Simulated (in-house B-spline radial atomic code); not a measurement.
Orbital energies and mean radii along the 113-electron series, configuration 1s2 2s2 2p6 3s2 3p6 3d10 4s2 4p6 4d10 4f14 5s2 5p6 5d10 5f14 6s2 6p6 6d10 7s2 7p1/2(1). The effective charge is n√(-2ε), a non-relativistic measure. Computed with an all-electron radial atomic-structure program (B-spline basis): Dirac-Hartree-Fock, jj configuration that fills j = l - 1/2 first, finite nuclei.

For ions that NIST doesn't list, the configuration is carried over from the isoelectronic series.

```json
{"ion": "Fl+", "Z": "114", "energy of 6p1/2 (Eh)": "-5.273", "mean radius of 6p1/2 (bohr)": "0.95082", "energy of 6d5/2 (Eh)": "-1.0193", "mean radius of 6d5/2 (bohr)": "1.5772", "energy of 6p3/2 (Eh)": "-3.2366", "mean radius of 6p3/2 (bohr)": "1.1765", "effective charge of 6p1/2": "19.485"}
{"ion": "Mc2+", "Z": "115", "energy of 6p1/2 (Eh)": "?", "mean radius of 6p1/2 (bohr)": "?", "energy of 6d5/2 (Eh)": "?", "mean radius of 6d5/2 (bohr)": "?", "energy of 6p3/2 (Eh)": "?", "mean radius of 6p3/2 (bohr)": "?", "effective charge of 6p1/2": "?"}
{"ion": "Lv3+", "Z": "116", "energy of 6p1/2 (Eh)": "?", "mean radius of 6p1/2 (bohr)": "?", "energy of 6d5/2 (Eh)": "?", "mean radius of 6d5/2 (bohr)": "?", "energy of 6p3/2 (Eh)": "?", "mean radius of 6p3/2 (bohr)": "?", "effective charge of 6p1/2": "?"}
{"ion": "Ts4+", "Z": "117", "energy of 6p1/2 (Eh)": "-7.9405", "mean radius of 6p1/2 (bohr)": "0.8756", "energy of 6d5/2 (Eh)": "-2.696", "mean radius of 6d5/2 (bohr)": "1.3599", "energy of 6p3/2 (Eh)": "-5.305", "mean radius of 6p3/2 (bohr)": "1.0856", "effective charge of 6p1/2": "23.911"}
{"ion": "Og5+", "Z": "118", "energy of 6p1/2 (Eh)": "-8.9561", "mean radius of 6p1/2 (bohr)": "0.85245", "energy of 6d5/2 (Eh)": "-3.3437", "mean radius of 6d5/2 (bohr)": "1.306", "energy of 6p3/2 (Eh)": "-6.0877", "mean radius of 6p3/2 (bohr)": "1.0581", "effective charge of 6p1/2": "25.394"}
```

Question: Fill in the row of Mc2+.

Answer: energy of 6p1/2 (Eh): -6.0952; mean radius of 6p1/2 (bohr): 0.92475; energy of 6d5/2 (Eh): -1.5296; mean radius of 6d5/2 (bohr): 1.4925; energy of 6p3/2 (Eh): -3.8748; mean radius of 6p3/2 (bohr): 1.1448; effective charge of 6p1/2: 20.949.

Question: Fill in the row of Lv3+.

Answer: energy of 6p1/2 (Eh): -6.986; mean radius of 6p1/2 (bohr): 0.89969; energy of 6d5/2 (Eh): -2.0902; mean radius of 6d5/2 (bohr): 1.4212; energy of 6p3/2 (Eh): -4.5662; mean radius of 6p3/2 (bohr): 1.1144; effective charge of 6p1/2: 22.427.

Question: How does the screening of 6p1/2 change?

Answer: Z less the effective charge goes from 94.52 at Z = 114 to 92.61 at Z = 118.

Time and hardware: 5 timed runs behind this needed 1.5 to 1.9 s of wall time each (median 1.6 s), on one thread (processor not recorded).
